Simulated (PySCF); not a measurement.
Isomers of C12H27P, from PBE0-D3(BJ)/def2-SVP geometry optimisation, gas phase in PySCF 2.14.0. One conformer each, no zero-point energy, no frequencies.

Question: Which is lowest in electronic energy at this level?
A. `[CH3:1][CH2:2][C@H:3]([CH3:4])[P:5]([C@@H:6]([CH3:7])[CH2:8][CH3:9])[C@@H:10]([CH3:11])[CH2:12][CH3:13]` with C1–C2–C3–C4 -72°, C2–C3–P5–C6 179°, C3–P5–C6–C7 55°, P5–C6–C8–C9 167°, C3–P5–C10–C11 -18°: A = 744.2, B = 495.4, C = 367.9 MHz, dipole 1.19 D
B. `[CH3:1][CH2:2][CH2:3][CH2:4][P:5]([CH2:6][CH:7]([CH3:8])[CH3:9])[C:10]([CH3:11])([CH3:12])[CH3:13]` with C1–C2–C3–C4 179°, C2–C3–C4–P5 -178°, C3–C4–P5–C6 156°, C4–P5–C6–C7 -85°, P5–C6–C7–C8 -68°: A = 659.7, B = 423.2, C = 299.1 MHz, dipole 1.17 D
C. `CC(C)(C)P(C(C)(C)C)C(C)(C)C`: A = 723.1, B = 722.6, C = 481.6 MHz, dipole 1.12 D
D. `[CH3:1][CH2:2][CH2:3][CH2:4][P:5]([CH2:6][CH2:7][CH2:8][CH3:9])[CH2:10][CH2:11][CH2:12][CH3:13]` with C1–C2–C3–C4 179°, C2–C3–C4–P5 173°, C3–C4–P5–C6 71°, C4–P5–C6–C7 -96°, P5–C6–C7–C8 -179°: A = 613.8, B = 295.0, C = 206.8 MHz, dipole 1.22 D
E. `[CH3:1][CH:2]([CH3:3])[CH2:4][P:5]([CH2:6][CH:7]([CH3:8])[CH3:9])[CH2:10][CH:11]([CH3:12])[CH3:13]` with C1–C2–C4–P5 -171°, C2–C4–P5–C6 -176°, C4–P5–C6–C7 80°, P5–C6–C7–C8 -173°, C4–P5–C10–C11 -176°: A = 510.5, B = 502.8, C = 306.1 MHz, dipole 1.11 D

Answer: E. That is `CC(C)CP(CC(C)C)CC(C)C`, 2.6 kcal/mol below the next.

```csv
SMILES,mapped SMILES,E (Eh),relative (kcal/mol),relative (kJ/mol),dipole (D)
CC(C)CP(CC(C)C)CC(C)C,[CH3:1][CH:2]([CH3:3])[CH2:4][P:5]([CH2:6][CH:7]([CH3:8])[CH3:9])[CH2:10][CH:11]([CH3:12])[CH3:13],-813.79217,0.0,0.0,1.11
CCCCP(CC(C)C)C(C)(C)C,[CH3:1][CH2:2][CH2:3][CH2:4][P:5]([CH2:6][CH:7]([CH3:8])[CH3:9])[C:10]([CH3:11])([CH3:12])[CH3:13],-813.78810,2.6,10.7,1.17
CCCCP(CCCC)CCCC,[CH3:1][CH2:2][CH2:3][CH2:4][P:5]([CH2:6][CH2:7][CH2:8][CH3:9])[CH2:10][CH2:11][CH2:12][CH3:13],-813.78594,3.9,16.4,1.22
CC[C@H](C)P([C@@H](C)CC)[C@@H](C)CC,[CH3:1][CH2:2][C@H:3]([CH3:4])[P:5]([C@@H:6]([CH3:7])[CH2:8][CH3:9])[C@@H:10]([CH3:11])[CH2:12][CH3:13],-813.78217,6.3,26.3,1.19
CC(C)(C)P(C(C)(C)C)C(C)(C)C,[CH3:1][C:2]([CH3:3])([CH3:4])[P:5]([C:6]([CH3:7])([CH3:8])[CH3:9])[C:10]([CH3:11])([CH3:12])[CH3:13],-813.76422,17.5,73.4,1.12
```

Run times: 5 timed runs behind this (PBE0-D3(BJ)/def2-SVP geometry optimisation; inputs of 40 atoms) took 6 to 14 min of wall time each (median 13 min), on one thread of Arm Neoverse V1 or Intel Xeon 6975P-C. The hosts were shared with other jobs, which can slow a run.
